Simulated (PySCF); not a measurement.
C4H3NO3.
SMILES: `O=[N+]([O-])c1ccco1`

Torsions of this conformer, `[O:1]=[N+:2]([O-:3])[c:4]1[cH:5][cH:6][cH:7][o:8]1`: O1–N2–C4–C5 180°.

The closed-shell ground state was solved at several levels (PySCF, density fitting, gas phase, non-relativistic). Geometry: PBE0-D3(BJ)/def2-SVP; no solvent, vibrations or thermal averaging.

```json
{"level": "B97-2/pcSseg-1", "basis functions": "151", "total energy (Eh)": "-434.3288", "HOMO (eV)": "-7.63", "LUMO (eV)": "-2.60", "gap (eV)": "5.03", "dipole (D)": "5.03"}
{"level": "KT2/pcSseg-1", "basis functions": "151", "total energy (Eh)": "-441.3741", "HOMO (eV)": "-6.78", "LUMO (eV)": "-3.30", "gap (eV)": "3.48", "dipole (D)": "4.83"}
{"level": "wB97X-D/pcSseg-1", "basis functions": "151", "total energy (Eh)": "-434.3270", "HOMO (eV)": "-9.68", "LUMO (eV)": "-0.83", "gap (eV)": "8.85", "dipole (D)": "5.01"}
{"level": "B97-D/pcSseg-1", "basis functions": "151", "total energy (Eh)": "-434.2055", "HOMO (eV)": "-6.74", "LUMO (eV)": "-3.29", "gap (eV)": "3.45", "dipole (D)": "4.89"}
{"level": "LDA/pcSseg-1", "basis functions": "151", "total energy (Eh)": "-431.1047", "HOMO (eV)": "-7.05", "LUMO (eV)": "-3.60", "gap (eV)": "3.45", "dipole (D)": "4.92"}
```

Question: Estimate the row for LC-wPBE/pcSseg-1, a basis of 151 functions; the other rows only guide the guess.

Answer: Total energy -434.1992 Eh, HOMO -10.46 eV, LUMO -0.36 eV, gap 10.10 eV, dipole 4.86 D.

Question: How far do the dipole and the HOMO energy spread over the levels?

Answer: The dipole runs from 4.83 to 5.03 D (mean 4.92 D) and the HOMO from -10.46 to -6.74 eV.

B97-D and wB97X-D is run here without its empirical dispersion term; that term would change no orbital, density or response property at a fixed geometry.

Wall-clock times with 11 atoms in the input: B97-2/pcSseg-1 NMR shielding, 17 s; LDA/pcSseg-1 NMR shielding, 18 s; wB97X-D/pcSseg-1 NMR shielding, 21 s; KT2/pcSseg-1 NMR shielding, 26 s; B97-D/pcSseg-1 NMR shielding, 27 s; LC-wPBE/pcSseg-1 NMR shielding, 29 s. They ran on one thread of Intel Xeon Platinum 8488C. This isn't a like-for-like benchmark. The hosts were shared with other jobs, which can slow a run.
